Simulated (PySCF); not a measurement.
A survey of ¹⁹F NMR shifts

Theoretical values (PySCF): GFN2-xTB structure, shielding tensors at PBE0/pcSseg-1 (GIAO). Single conformer, gas phase, non-relativistic, equivalent nuclei averaged.

Shieldings were converted by a linear fit to measured shifts: ¹⁹F: δ = 146.13 − 0.903σ +14.6 on sp3 carbon (rms 6.0 ppm, 223 shifts, 7.0 ppm with the 5 outliers that the fit left out vs CFCl3, solution or neat liquid). Occasional misses reach two or three times the rms, and more in compound classes unlike the fitted ones.

Task: Give the ¹⁹F shifts of `F[C@H]1CCOCOC1`, `FC(F)(F)[C@@H]1CC[Si@H]1Cl`, `FC(F)(F)C[C@]1(Cl)C[SiH2]1`, `C=C[C@@H]1C=C(C[SiH3])[C@@H]1F`.

Result: 
| compound | environment | δ (ppm) |
| --- | --- | --- |
| F[C@H]1CCOCOC1 | fluorine on an sp3 carbon | -183.1 |
| FC(F)(F)[C@@H]1CC[Si@H]1Cl | fluorine of a CF3 group (×3) | -67.6 |
| FC(F)(F)C[C@]1(Cl)C[SiH2]1 | fluorine of a CF3 group (×3) | -66.8 |
| C=C[C@@H]1C=C(C[SiH3])[C@@H]1F | fluorine on an sp3 carbon | -185.3 |

Task: Order these by ¹⁹F shift, lowest first.
A. C[C@@]1(F)C=CC=C1C[SiH3]
B. CC/C(F)=C1\C=C[SiH2]C1
C. C=C[SiH2]/C(F)=C/[SiH2]O[SiH3]
D. FC(F)(F)[C@@H]1CC[Si@@H]1Cl

Result: A (-187.6 ppm, fluorine on an sp3 carbon), B (-90.9 ppm, vinylic fluorine), C (-73.1 ppm, vinylic fluorine), D (-64.1 ppm, fluorine of a CF3 group).

Time and hardware: 8 timed runs behind this (PBE0/pcSseg-1 NMR shielding; inputs of 15 to 20 atoms) took 33 to 79 s of wall time each (median 56 s), on one thread of various Arm Neoverse processors. The hosts were shared with other jobs, which can slow a run.
